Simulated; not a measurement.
One change: `C[CH2][In]([OH])[OH]` becomes `[OH][In]([OH])[Cl]`.

PBE0-D4/def2-TZVP geometries, multiplicity 1. Each molecule was computed in one conformer, which needn't be the lowest.

Elements past krypton have def2 core potentials.

```json
{"property": "HOMO energy (PBE0/def2-TZVPP) / eV", "`C[CH2][In]([OH])[OH]`": "-8.03"}
{"property": "HOMO energy (PBE/def2-TZVPP) / eV", "`C[CH2][In]([OH])[OH]`": "-6.37"}
{"property": "size of the dipole moment (ωB97M-V/def2-TZVPP) / D", "`C[CH2][In]([OH])[OH]`": "0.83"}
{"property": "LUMO energy (ωB97M-V/def2-TZVPP) / eV", "`C[CH2][In]([OH])[OH]`": "0.64"}
{"property": "LUMO energy (PBE0/def2-TZVPP) / eV", "`C[CH2][In]([OH])[OH]`": "-0.98"}
{"property": "HOMO–LUMO gap (B3LYP/def2-TZVPP) / eV", "`C[CH2][In]([OH])[OH]`": "6.45"}
```

Task: Give the same properties after the change, and the shifts. (Estimate.)

Result: The calculation gave: 
```csv
property,`[OH][In]([OH])[Cl]`,shift
HOMO energy (PBE0/def2-TZVPP) / eV,-8.95,-0.92
HOMO energy (PBE/def2-TZVPP) / eV,-7.26,-0.89
size of the dipole moment (ωB97M-V/def2-TZVPP) / D,1.52,0.69
LUMO energy (ωB97M-V/def2-TZVPP) / eV,-0.30,-0.94
LUMO energy (PBE0/def2-TZVPP) / eV,-2.22,-1.24
HOMO–LUMO gap (B3LYP/def2-TZVPP) / eV,6.10,-0.35
```

With PBE0 the HOMO falls by 0.92 eV and the LUMO falls by 1.24 eV, so the gap narrows by about 0.32 eV. PBE moves the HOMO by -0.89 eV and ωB97M-V by -1.07 eV. Dipoles are sizes alone; their direction can turn.

B3LYP here is the variant with VWN-RPA as its local correlation; programs differ in this.

Positive LUMOs are unbound, so they and the gaps depend on the basis.

Wall times of runs on species here (6 to 12 atoms): PBE0-D4/def2-TZVPP single point (2 runs), 2.8 to 3.8 s each on 2 to 4 threads; B97M-V/def2-TZVPP single point, 12 s on 4 threads; wB97M-V/def2-TZVPP single point (2 runs), 9.5 to 15 s each on 2 to 4 threads; PBE0-D4/def2-TZVP relaxation (2 runs), 29 to 33 s each on 2 to 4 threads; PBE0-D4/def2-TZVP vibrational analysis, 3.6 min on 4 threads. They ran on AMD EPYC 7R13 or Arm Neoverse V1. The hosts were shared, so the times are rough. The program was a development build.
